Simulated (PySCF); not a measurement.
## C3H7FSi: core ionisation energies

C3H7FSi.
Structure used (GFN2-xTB), in Å, numbered top down from 1:
```xyz
12
C3H7FSi angstrom
C      2.0046    0.0176   -0.5559
C      1.0679   -0.0207    0.3742
C     -0.2478   -0.7021    0.2246
Si    -1.6823    0.5380    0.0607
F     -3.0322   -0.3366   -0.0729
H      1.8768   -0.4746   -1.5064
H      2.9370    0.5348   -0.4088
H      1.2232    0.4822    1.3201
H     -0.4279   -1.3371    1.0960
H     -0.2282   -1.3523   -0.6524
H     -1.6104    1.3142   -1.1673
H     -1.8795    1.3361    1.2619
```

Method used: delta-SCF UKS SCAN, pcX-2 on the ionised atom, pcseg-1 elsewhere, spin-free X2C (PySCF 2.14.0). Each binding energy is the total energy of the core-ionised species, with the hole localised on one atom, minus that of the ground state; both are solved self-consistently, so orbital relaxation is included.

Question: List the computed XPS lines with their assignment.

Answer: 
| atom(s) | bonded to | level | binding energy (eV) | 2p1/2 (eV) | above the level's lowest (eV) | count |
| --- | --- | --- | --- | --- | --- | --- |
| Si4 | F, C and 2 H | Si 2p3/2 | 107.78 | 108.41 | 0.00 | 1 |
| C1 | C (double bond) and 2 H | C 1s | 290.13 | – | 0.00 | 1 |
| C3 | C, 2 H and Si | C 1s | 290.57 | – | +0.44 | 1 |
| C2 | C (double bond), C and H | C 1s | 290.81 | – | +0.68 | 1 |
| F5 | Si | F 1s | 692.08 | – | 0.00 | 1 |
| Si4 | F, C and 2 H | Si 1s | 1847.64 | – | 0.00 | 1 |

The listed C 1s values span 0.68 eV, from C1 (bonded to C (double bond) and 2 H) to C2 (bonded to C (double bond), C and H). Summing the Pauling electronegativity differences to the bonded atoms, each weighted by its formal bond order, gives -0.70 for the lowest site and -0.35 for the highest; no listed site has a larger sum than the highest. The smallest sum, -1.35, belongs to C3, 0.44 eV above the lowest.

Question: Which effective nuclear charge Zeff reproduces each element's mean 1s value in the hydrogen-like formula E = 13.606 eV × Zeff²?

Answer: C (Z = 6): mean 290.5 eV, Zeff = 4.62, Z − Zeff = 1.38; F (Z = 9): mean 692.1 eV, Zeff = 7.13, Z − Zeff = 1.87; Si (Z = 14): mean 1847.6 eV, Zeff = 11.65, Z − Zeff = 2.35. Means run over the listed sites, weighted by atom count.

Spin–orbit coupling isn't in the SCF: each 2p doublet comes from a relaxed spin-free hole plus a matrix of the shell (mean-field spin–orbit coupling and the ground-state 2p splitting), with 2p3/2 averaged over its two sublevels. 2p1/2 minus 2p3/2 (ligand field included): Si 0.63 eV. Isolated species at its GFN2-xTB geometry (one conformer only).

The run took 82 s of wall time on one thread of an Arm Neoverse N1, on a shared host, and the process peaked at 0.49 GiB of memory.
